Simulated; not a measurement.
Charge is removed step by step from the 6s down level of the americium ion Am2+, starting from [Xe] 4f14 5d10 5f7 6s(up 1, down 1) 6p6. All-electron calculation, scalar-relativistic Kohn-Sham, PBE, spin-polarised, spherical densities, finite nucleus; open shells are filled with parallel spins first (spin-orbit coupling, left out, can overturn this in heavy ions); Fermi nuclear charge, rms radius 5.9048 fm. Program: a radial shooting solver on a logarithmic mesh with Libxc functionals.

| removed (e) | E - E(0) (eV) | eigenvalue (eV) | E minus straight line (eV) |
|---|---|---|---|
| 0 | 0.000 | -61.829 | 0.000 |
| 0.125 | 7.814 | -63.337 | -0.678 |
| 0.25 | 15.818 | -64.863 | -1.166 |
| 0.375 | 24.014 | -66.405 | -1.462 |
| 0.5 | 32.403 | -67.964 | -1.564 |
| 0.625 | 40.989 | -69.537 | -1.471 |
| 0.75 | 49.771 | -71.123 | -1.180 |
| 0.875 | 58.753 | -72.722 | -0.690 |
| 1 | 67.936 | -74.333 | 0.000 |

Removing the whole electron costs 67.936 eV by Delta-SCF, against 61.829 eV from minus the eigenvalue at the starting occupation. Slater's transition state (half an electron removed) gives 67.964 eV. Integrating minus the eigenvalue over the occupation (Janak's theorem) gives 68.003 eV. In this scalar-relativistic scheme the density is built from large components alone, so the theorem holds only approximately. The mean slope of the eigenvalue, de/dn, is 12.5 eV per electron.

Run times: 9 timed runs behind this took 0.34 to 0.35 s of wall time each (median 0.35 s), on one thread (processor not recorded).
